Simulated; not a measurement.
The nickel ion Ni3+, configuration [Ar] 3d7.

Method: Dirac Kohn-Sham, BLYP, spin-unpolarised, spherical densities, finite nucleus; open shells fill j = l - 1/2 first; Fermi nuclear charge, rms radius 3.7757 fm; computed with a radial shooting solver on a logarithmic mesh with Libxc functionals.

Energy parts (eV):
| part | energy |
|---|---|
| total | -41322.383 |
| kinetic | 41995.174 |
| electron-nucleus | -98284.450 |
| Hartree | 16669.309 |
| exchange-correlation | -1702.415 |

Orbitals (lengths in bohr, moments of r in powers of bohr; r(max) is where P^2 peaks):
| orbital | occ. | eigenvalue (eV) | <r> | r(max) | small-component weight |
|---|---|---|---|---|---|
| 1s1/2 | 2 | -8252.959 | 0.05409 | 0.03539 | 1.02e-02 |
| 2s1/2 | 2 | -1022.038 | 0.2448 | 0.2046 | 1.91e-03 |
| 2p1/2 | 2 | -896.8635 | 0.2131 | 0.1630 | 1.89e-03 |
| 2p3/2 | 4 | -879.3643 | 0.2163 | 0.1656 | 1.86e-03 |
| 3s1/2 | 2 | -150.2960 | 0.7354 | 0.6380 | 4.26e-04 |
| 3p1/2 | 2 | -112.0392 | 0.7629 | 0.6394 | 3.83e-04 |
| 3p3/2 | 4 | -109.7799 | 0.7725 | 0.6470 | 3.76e-04 |
| 3d3/2 | 4 | -47.1777 | 0.8960 | 0.6165 | 2.67e-04 |
| 3d5/2 | 3 | -46.9064 | 0.9003 | 0.6191 | 2.65e-04 |
| 4s1/2 | 0 | -33.8543 | 2.133 | 1.891 | 6.82e-05 |
| 4p1/2 | 0 | -26.0390 | 2.440 | 2.159 | 5.40e-05 |
| 4p3/2 | 0 | -25.8122 | 2.460 | 2.180 | 5.34e-05 |

The highest occupied level is 3d5/2 at -46.906 eV. The density falls to 0.001 e/bohr^3 at r = 2.69 bohr.

The calculation behind this took 0.21 s on one thread (processor not recorded).
